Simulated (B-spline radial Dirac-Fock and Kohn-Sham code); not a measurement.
**Core and valence levels of Th¹⁹⁺**

System: Th¹⁹⁺, configuration [Xe] 4f14 5d3; nuclear rms radius 5.7848 fm (A = 232).

Calculated with a radial atomic solver, using relaxed Dirac-Fock hole states (ΔSCF) with Breit and QED corrections and a finite nucleus. Electron correlation is not included. Energies are counted from the vacuum level.

All terms are in eV, carry their sign (relaxation lowers the binding energy) and add up to the binding energy; ⟨r⟩ is the mean radius of the orbital in the initial state.

```tsv
subshell	−ε (Koopmans)	relaxation	Breit	QED	binding energy	⟨r⟩ (bohr)
1s	110837.4	-92.37	-444.71	-236.83	110063.5	0.014
2s	21040.8	-51.56	-54.59	-38.62	20896.1	0.058
2p1/2	20261.8	-57.15	-90.17	-2.61	20111.9	0.048
2p3/2	16824.1	-51.57	-49.05	-4.90	16718.6	0.057
3s	5647.1	-25.47	-10.78	-9.10	5601.8	0.152
3p1/2	5294.7	-26.95	-18.17	-0.88	5248.7	0.143
3p3/2	4498.0	-23.96	-9.23	-1.30	4463.6	0.161
3d3/2	3939.1	-27.45	-8.04	0.64	3904.2	0.139
3d5/2	3776.8	-26.45	-5.31	0.23	3745.3	0.144
4s	1749.4	-7.83	-2.54	-2.40	1736.6	0.331
4p1/2	1590.3	-7.96	-4.32	-0.18	1577.9	0.330
4p3/2	1381.3	-6.54	-1.94	-0.30	1372.5	0.363
4d3/2	1125.2	-6.84	-1.42	0.19	1117.1	0.362
4d5/2	1086.1	-6.42	-0.77	0.09	1079.0	0.372
4f5/2	750.6	-7.07	-0.11	0.16	743.6	0.362
4f7/2	740.7	-6.84	0.18	0.13	734.2	0.367
5s	670.8	-1.08	-0.67	-0.63	668.4	0.677
5p1/2	603.0	-1.05	-1.07	-0.04	600.8	0.699
5p3/2	548.9	-0.81	-0.47	-0.07	547.5	0.758
5d	447.0	-0.63	-0.20	0.04	446.2	0.833
```

For the deepest level, K (1s), the Breit terms make up -0.404 % of the binding energy, QED -0.215 % and orbital relaxation -0.084 %.

Spin-orbit splittings: 2p 3393.3 eV, 3p 785.2 eV, 3d 158.9 eV, 4p 205.3 eV, 4d 38.15 eV, 4f 9.45 eV, 5p 53.30 eV.

Going to the tabulated ground configuration of the next ion removes an electron from O4,5 (5d), computed at 446.2 eV. NIST lists 451 ± 4 eV as the ionisation energy of this species (theoretical), +4.77 eV from the computed value. Where a p, d or f shell is open in either ion the computed value averages over both j values and all terms, while the table refers to the lowest levels; that difference holds spin-orbit splitting (largest in heavy or highly charged ions), term energies where several electrons share open shells, and correlation, and it can reach 10 % or more.
